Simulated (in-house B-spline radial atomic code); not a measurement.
Inner levels of meitnerium as electrons are removed. A shift is the extra binding of the orbital against the neutral atom ([Rn] 5f14 6d3/2(4) 6d5/2(3) 7s2). The density at the nucleus is averaged over the nuclear charge. Computed with an all-electron radial atomic-structure program (B-spline basis): Dirac-Hartree-Fock, jj configuration that fills j = l - 1/2 first, finite nuclei.

A number in brackets counts the electrons of a j subshell.

| ion | configuration | shift of 3s1/2 (eV) | shift of 3p1/2 (eV) | shift of 2p1/2 (eV) | radius of 3s1/2 (bohr) | radius of 3p1/2 (bohr) | radius of 2p1/2 (bohr) | Σ<r²> (bohr²) | change of density at nucleus (bohr⁻³) |
| --- | --- | --- | --- | --- | --- | --- | --- | --- | --- |
| Mt73+ | [Ar] 3d10 4s2 4p6 | 4689.28 | 4712.73 | 4907.76 | 0.11048 | 0.1024 | 0.03321 | 0.77888 | -4466 |
| Mt74+ | [Ar] 3d10 4s2 4p1/2(2) 4p3/2(3) | ? | ? | ? | ? | ? | ? | ? | ? |
| Mt75+ | [Ar] 3d10 4s2 4p1/2(2) 4p3/2(2) | 4927.54 | 4956.66 | 5188.04 | 0.11036 | 0.10225 | 0.033195 | 0.63437 | 7283.6 |
| Mt76+ | [Ar] 3d10 4s2 4p1/2(2) 4p3/2(1) | 5047.71 | 5079.71 | 5329.7 | 0.1103 | 0.10217 | 0.033187 | 0.5635 | 13256.5 |
| Mt77+ | [Ar] 3d10 4s2 4p1/2(2) | 5168.56 | 5203.49 | 5472.35 | 0.11024 | 0.1021 | 0.03318 | 0.49355 | 19294.5 |
| Mt78+ | [Ar] 3d10 4s2 4p1/2(1) | 5303.96 | 5336.07 | 5630.2 | 0.11014 | 0.10211 | 0.033175 | 0.43934 | -6396.8 |
| Mt79+ | [Ar] 3d10 4s2 | 5440.15 | 5469.43 | 5789.18 | 0.11003 | 0.10203 | 0.033169 | 0.38586 | -32580.9 |
| Mt80+ | [Ar] 3d10 4s1 | 5569.3 | 5604.37 | 5945.58 | 0.11004 | 0.10194 | 0.033161 | 0.3306 | -183117 |
| Mt81+ | [Ar] 3d10 | 5699.09 | 5740.01 | 6102.96 | 0.10997 | 0.10185 | 0.033152 | 0.27597 | -335906 |
| Mt82+ | [Ar] 3d3/2(4) 3d5/2(5) | ? | ? | ? | ? | ? | ? | ? | ? |
| Mt83+ | [Ar] 3d3/2(4) 3d5/2(4) | 6108.91 | 6172.14 | 6639.5 | 0.10938 | 0.10122 | 0.033134 | 0.24393 | -318287 |
| Mt84+ | [Ar] 3d3/2(4) 3d5/2(3) | 6315.76 | 6390.37 | 6911.24 | 0.10908 | 0.1009 | 0.033125 | 0.22837 | -309300 |
| Mt85+ | [Ar] 3d3/2(4) 3d5/2(2) | 6523.9 | 6610.04 | 7185.28 | 0.10878 | 0.10058 | 0.033115 | 0.21311 | -300195 |
| Mt86+ | [Ar] 3d3/2(4) 3d5/2(1) | 6733.33 | 6831.14 | 7461.64 | 0.10848 | 0.10026 | 0.033105 | 0.19814 | -290971 |
| Mt87+ | [Ar] 3d3/2(4) | 6944.05 | 7053.69 | 7740.31 | 0.10819 | 0.099944 | 0.033095 | 0.18346 | -281627 |
| Mt88+ | [Ar] 3d3/2(3) | 7161.51 | 7267.21 | 8030.63 | 0.10787 | 0.099623 | 0.033071 | 0.17017 | -270652 |
| Mt89+ | [Ar] 3d3/2(2) | 7380.33 | 7482.19 | 8323.37 | 0.10755 | 0.099304 | 0.033046 | 0.15714 | -259528 |
| Mt90+ | [Ar] 3d3/2(1) | 7600.53 | 7698.63 | 8618.54 | 0.10723 | 0.098985 | 0.03302 | 0.14437 | -248258 |
| Mt91+ | [Ne] 3s2 3p6 | 7822.09 | 7916.54 | 8916.13 | 0.10691 | 0.098667 | 0.032995 | 0.13185 | -236840 |
| Mt92+ | [Ne] 3s2 3p1/2(2) 3p3/2(3) | 8014.62 | 8129.44 | 9198.66 | 0.10665 | 0.09839 | 0.03297 | 0.11504 | -223874 |
| Mt93+ | [Ne] 3s2 3p1/2(2) 3p3/2(2) | ? | ? | ? | ? | ? | ? | ? | ? |
| Mt94+ | [Ne] 3s2 3p1/2(2) 3p3/2(1) | 8402.4 | 8558.52 | 9769.08 | 0.10613 | 0.097837 | 0.032919 | 0.082087 | -197563 |
| Mt95+ | [Ne] 3s2 3p1/2(2) | 8597.65 | 8774.69 | 10057 | 0.10587 | 0.097562 | 0.032893 | 0.065931 | -184218 |

Task: Fill in the row of Mt74+.

Result: shift of 3s1/2 (eV): 4808.07; shift of 3p1/2 (eV): 4834.33; shift of 2p1/2 (eV): 5047.4; radius of 3s1/2 (bohr): 0.11042; radius of 3p1/2 (bohr): 0.10232; radius of 2p1/2 (bohr): 0.033202; Σ<r²> (bohr²): 0.70616; change of density at nucleus (bohr⁻³): 1376.1.

Task: Fill in the row of Mt82+.

Result: shift of 3s1/2 (eV): 5903.35; shift of 3p1/2 (eV): 5955.35; shift of 2p1/2 (eV): 6370.07; radius of 3s1/2 (bohr): 0.10968; radius of 3p1/2 (bohr): 0.10153; radius of 2p1/2 (bohr): 0.033143; Σ<r²> (bohr²): 0.25979; change of density at nucleus (bohr⁻³): -327156.

Task: Fill in the row of Mt93+.

Result: shift of 3s1/2 (eV): 8208.06; shift of 3p1/2 (eV): 8343.43; shift of 2p1/2 (eV): 9482.98; radius of 3s1/2 (bohr): 0.10639; radius of 3p1/2 (bohr): 0.098113; radius of 2p1/2 (bohr): 0.032944; Σ<r²> (bohr²): 0.098456; change of density at nucleus (bohr⁻³): -210782.

Run times: 24 timed runs behind this took 0.13 to 1.8 s of wall time each (median 0.36 s), on one thread (processor not recorded).
